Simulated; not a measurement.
Start from `C=C(F)OC` and change one element to get `C=C(Br)OC`.

PBE0-D4/def2-TZVP geometries, multiplicity 1. Each molecule was computed in one conformer, which needn't be the lowest.

Scalar relativity is left out up to krypton. Spin–orbit coupling is left out; it splits and shifts lone-pair levels of the heavy atoms by tenths of an eV.

```
                                          property  `C=C(F)OC`
               LUMO energy (B3LYP/def2-TZVPP) / eV        0.50
              HOMO–LUMO gap (PBE0/def2-TZVPP) / eV        7.74
                 HOMO energy (PBE/def2-TZVPP) / eV       -5.70
             HOMO–LUMO gap (B3LYP/def2-TZVPP) / eV        7.23
             HOMO energy (ωB97M-V/def2-TZVPP) / eV       -9.21
size of the dipole moment (ωB97M-V/def2-TZVPP) / D        1.45
```

Give the same properties after the change, and the shifts. (Best estimate.)

The calculation gave: 
```json
{"property": "LUMO energy (B3LYP/def2-TZVPP) / eV", "`C=C(Br)OC`": "-0.28", "shift": "-0.78"}
{"property": "HOMO–LUMO gap (PBE0/def2-TZVPP) / eV", "`C=C(Br)OC`": "7.07", "shift": "-0.67"}
{"property": "HOMO energy (PBE/def2-TZVPP) / eV", "`C=C(Br)OC`": "-5.91", "shift": "-0.21"}
{"property": "HOMO–LUMO gap (B3LYP/def2-TZVPP) / eV", "`C=C(Br)OC`": "6.58", "shift": "-0.65"}
{"property": "HOMO energy (ωB97M-V/def2-TZVPP) / eV", "`C=C(Br)OC`": "-9.28", "shift": "-0.07"}
{"property": "size of the dipole moment (ωB97M-V/def2-TZVPP) / D", "`C=C(Br)OC`": "1.53", "shift": "0.08"}
```

With PBE0 the HOMO falls by 0.13 eV and the LUMO falls by 0.81 eV, so the gap narrows by about 0.68 eV. PBE moves the HOMO by -0.21 eV and ωB97M-V by -0.07 eV. Dipoles are sizes alone; their direction can turn.

Positive LUMOs are unbound, so they and the gaps depend on the basis.

B3LYP here is the variant with VWN-RPA as its local correlation; programs differ in this.

Wall times of runs on species here (10 atoms): PBE0-D4/def2-TZVPP single point (2 runs), 1.9 to 2.8 s each; B97M-V/def2-TZVPP single point, 4.7 s; wB97M-V/def2-TZVPP single point (2 runs), 6.5 to 11 s each; PBE0-D4/def2-TZVP relaxation (2 runs), 33 to 55 s each; PBE0-D4/def2-TZVP vibrational analysis, 99 s. They ran on 4 threads of Arm Neoverse V2 or Intel Xeon Platinum 8259CL. The hosts were shared with other jobs. The program was a development build.
